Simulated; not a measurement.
CH5ClOSi2, SMILES `Cl[SiH]1CO[SiH2]1`, relaxed with RKS PBE0-D4/def2-TZVP in the Gaussian-basis code of the program from a PBE-D4/def2-SVP geometry. The force threshold is 0.005 eV/Å; the program also tests the step.

Charge 0, multiplicity 1.

Start:

```xyz
10

Cl   -2.876    0.125   -0.529
Si   -0.918    0.726   -0.115
C     0.023   -0.303    1.234
O     1.228   -0.634    0.497
Si    0.943   -0.253   -1.153
H    -0.951    2.212    0.131
H    -0.535   -1.219    1.535
H     0.285    0.257    2.160
H     2.076    0.551   -1.732
H     0.724   -1.462   -2.028
```

```csv
step,energy (eV),largest force (eV/Å),largest move (Å)
1,-31432.9280,0.682,0.000
2,-31432.9831,0.514,0.040
3,-31432.9934,0.114,0.023
4,-31432.9944,0.025,0.012
5,-31432.9945,0.015,0.003
6,-31432.9945,0.003,0.004
7,-31432.9946,0.017,0.009
8,-31432.9946,0.021,0.010
9,-31432.9946,0.011,0.010
10,-31432.9946,0.009,0.005
11,-31432.9946,0.003,0.002
```

End:

```xyz
10

Cl   -2.828    0.110   -0.523
Si   -0.909    0.728   -0.115
C     0.015   -0.293    1.218
O     1.191   -0.668    0.468
Si    0.934   -0.254   -1.134
H    -0.971    2.190    0.140
H    -0.533   -1.185    1.539
H     0.316    0.265    2.109
H     2.065    0.539   -1.684
H     0.720   -1.433   -2.017
```

Hardware: 4 threads of an Arm Neoverse V1 on a shared host. Wall time 46 s, peak host memory 0.59 GiB.
